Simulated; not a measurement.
Values are calculated unless marked as measured or tabulated.
Problem. All-electron atom: Md in [Rn] 5f13 7s2 (the NIST ground configuration). Code: a radial shooting solver on a logarithmic mesh with Libxc functionals. Model: Dirac Kohn-Sham, exchange-only LDA, spin-unpolarised, spherical densities, finite nucleus; open shells fill j = l - 1/2 first; Fermi nuclear charge, rms radius 5.89 fm. Some entries of the table are withheld. Estimate them.

orbital  occ.  eigenvalue (eV)  <1/r> (bohr^-1)  <r^2> (bohr^2)
1s1/2       2        -145657.1            146.2       0.0001992
2s1/2       2        -28219.24            37.86        0.002885
2p1/2       2        -27354.48            37.97        0.001935
2p3/2       4        -21202.79            25.41        0.003090
3s1/2       2        -7324.507            13.60         0.01876
3p1/2       2        -6916.809            13.54         0.01664
3p3/2       4        -5465.342            10.20         0.02265
3d3/2       4        -4820.380              (1)             (2)
3d5/2       6        -4543.465              (3)             (4)
4s1/2       2        -1958.598            5.837         0.08542
4p1/2       2        -1767.297            5.737             (5)
4p3/2       4        -1371.298            4.589             (6)
4d3/2       4              (7)            4.420          0.1064
4d5/2       6              (8)            4.207          0.1141
4f5/2       6        -598.9290            3.973          0.1026
4f7/2       8        -579.3895            3.893          0.1061
5s1/2       2        -449.7822            2.661          0.3466
5p1/2       2        -369.8281            2.552          0.3679
5p3/2       4        -265.7318            2.107          0.4815
5d3/2       4        -148.5926            1.888          0.5795
5d5/2       6        -133.2700            1.800          0.6265
6s1/2       2         -60.2662            1.097           1.703
6p1/2       2         -36.4625           0.9705           2.140
6p3/2       4         -20.9348           0.7687           3.214
5f5/2       6          -5.2712            1.262           1.451
7s1/2       2          -3.4336           0.3251           17.14
5f7/2       7          -3.1371            1.214           1.630
7p1/2       0          -0.7431              (9)            (10)
7p3/2       0          -0.2553             (11)            (12)

Solution. 
(1) 3d3/2 <1/r> (bohr^-1): 10.11
(2) 3d3/2 <r^2> (bohr^2): 0.01679
(3) 3d5/2 <1/r> (bohr^-1): 9.508
(4) 3d5/2 <r^2> (bohr^2): 0.01836
(5) 4p1/2 <r^2> (bohr^2): 0.08401
(6) 4p3/2 <r^2> (bohr^2): 0.1096
(7) 4d3/2 eigenvalue (eV): -1068.410
(8) 4d5/2 eigenvalue (eV): -998.5023
(9) 7p1/2 <1/r> (bohr^-1): 0.2187
(10) 7p1/2 <r^2> (bohr^2): 39.88
(11) 7p3/2 <1/r> (bohr^-1): 0.1634
(12) 7p3/2 <r^2> (bohr^2): 75.47

Timing: the run behind this took 0.25 s of wall time on one thread (processor not recorded).
